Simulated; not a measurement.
Species: neutral nickel. Configuration: [Ar] 3d8 4s2.

All-electron calculation, non-relativistic Kohn-Sham, HCTH/407, spin-polarised, spherical densities, point nucleus; open shells are filled with parallel spins first. Program: a radial shooting solver on a logarithmic mesh with Libxc functionals.

Energy parts (Ry):
part                       energy
total                 -3017.99870
kinetic                3015.30186
electron-nucleus      -7203.79325
Hartree                1298.11301
exchange-correlation   -127.62033

Orbitals (lengths in bohr, moments of r in powers of bohr; <r^-3> diverges for s and p1/2; r(max) is where P^2 peaks):
orbital  occ.  eigenvalue (Ry)      <r>  <r^-3>   r(max)       <r^4>
1s up       1        -596.6649  0.05487       -  0.03617  0.00004150
1s down     1        -596.6644  0.05487       -  0.03617  0.00004150
2s up       1        -70.92398   0.2483       -   0.2077    0.009170
2s down     1        -70.82608   0.2481       -   0.2076    0.009129
2p up       3        -61.98875   0.2166   598.0   0.1661    0.006674
2p down     3        -61.91754   0.2163   599.1   0.1660    0.006637
3s up       1         -8.07749   0.7484       -   0.6471      0.6802
3s down     1         -7.88931   0.7501       -   0.6477      0.6882
3p up       3         -5.33662   0.7797   76.05   0.6493      0.9087
3p down     3         -5.14924   0.7828   75.20   0.6504      0.9287
3d up       5         -0.79623   0.9735   7.247   0.6247       4.691
3d down     3         -0.62265    1.015   6.955   0.6303       6.307
4s up       1         -0.41733    2.849       -    2.239       165.9
4s down     1         -0.39402    2.929       -    2.318       183.8

The highest occupied level is 4s down at -5.361 eV. Spin moment in Bohr magnetons: 2.

Run time: the run behind this took 0.2 s of wall time on one thread (processor not recorded).
